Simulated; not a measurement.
Polarisabilities and homonuclear dispersion coefficients (atomic units). Method: scalar-relativistic Kohn-Sham, exchange-only LDA, spin-unpolarised, spherical densities, finite nucleus; Fermi nuclear charge, rms radius of each element as measured or else 0.836 A^(1/3) + 0.57 fm; computed with a radial shooting solver on a logarithmic mesh with Libxc functionals. Response by self-consistent Sternheimer equations with the Hartree and adiabatic exchange-only LDA kernel, the relativistic mass of each level held fixed and spin-orbit coupling left out. For heavy and open-shell atoms this level of theory can miss by tens of per cent. "Uncoupled" leaves out the induced potential. Quadrupole and octupole values are given only where no p, d or f shell is open.

species	configuration	alpha1 (bohr^3)	alpha1, uncoupled	alpha2 (bohr^5)	alpha3 (bohr^7)	C6	C8	recommended alpha1
Po+	[Hg] 6p3	28.05	45.24	-	-	-	-	-
Hg	[Hg]	36.20	74.13	290.3	5114	355.7	14700	33.91 +/- 0.34
Mn	[Ar] 3d5 4s2	65.50	126.0	-	-	620.2	-	68 +/- 9
Tl+	[Hg]	20.01	40.62	97.31	1069	162.4	4283	-
Tm2+	[Xe] 4f13	8.509	22.14	-	-	40.62	-	-
No3+	[Rn] 5f13	6.368	14.16	-	-	44.09	-	-
Bh	[Rn] 5f14 6d5 7s2	58.95	128.7	-	-	755.8	-	38 +/- 4
Pb+	[Hg] 6p1	28.78	47.33	-	-	246.5	-	-

Recommended values: Schwerdtfeger and Nagle, table of static dipole polarisabilities (2023 update), measured or computed.

Beside tabulated values, note that spin-unpolarised runs miss the spin-polarisation part of the exchange energy of open shells.

Timing: 8 timed runs behind this took 0.44 to 1.4 s of wall time each (median 1.1 s), on one thread (processor not recorded).
